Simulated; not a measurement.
Gas-phase electronic energies from the program, PBE0-D4/def2-TZVP geometries. CCSD(T)/CBS adds triple-zeta CCSD(T) − MP2 to the extrapolated MP2 energy (def2 sets, frozen cores). Functionals use def2-TZVPP. Each species was taken in one conformer, which may not be the lowest. Close contacts that the SMILES don't draw, and that count in the energies: Cl···B 2.09 Å in `BC(C)(C)Cl`; Cl···B 2.13 Å in `BC(C)Cl`.

`BC(C)(C)Cl` + `CBN` → `CBNC` + `BC(C)Cl`  (substitution at a C–C bond)

CCSD(T)/CBS gives +47.5 kJ/mol.

Task: Another level gave +51.4 kJ/mol. Which?
A. PBE/def2-TZVPP
B. SCS-MP2/def2-TZVPP
C. HF/def2-TZVPP
D. MP2/def2-TZVPP

Result: D. MP2/def2-TZVPP 51.4, PBE 41.4, SCS-MP2/def2-TZVPP 46.0, HF/def2-TZVPP 36.5 kJ/mol.

Largest T1 diagnostic among the species: 0.011.

In def2-TZVPP, CCSD(T) changes the Hartree–Fock value by +10.1 kJ/mol (the triples alone add +2.0 kJ/mol) and MP2 changes it by +14.9 kJ/mol. The D4 term adds +5.4 kJ/mol with B3LYP and +2.9 kJ/mol with PBE0; it sums over pairs of atoms, weighted by their polarisabilities, and B3LYP, whose exchange is more repulsive, gets the larger term.

B3LYP here is the variant with VWN-RPA as its local correlation; programs differ in this.

CCSD(T)/CBS has its own doubt, a few kJ/mol and more with outer-core shells, so smaller differences from it don't rank the levels.

Wall times of runs on species here (9 to 13 atoms): PBE0-D4/def2-TZVPP single point (4 runs), 1.8 to 6 s each on 2 to 4 threads; PBE0-D4/def2-TZVP vibrational analysis (3 runs), 65 s to 4.3 min each on 2 threads. They ran on Arm Neoverse N1 or Arm Neoverse V1 (where recorded). Some hosts were shared, so the times are rough. The program was a development build.
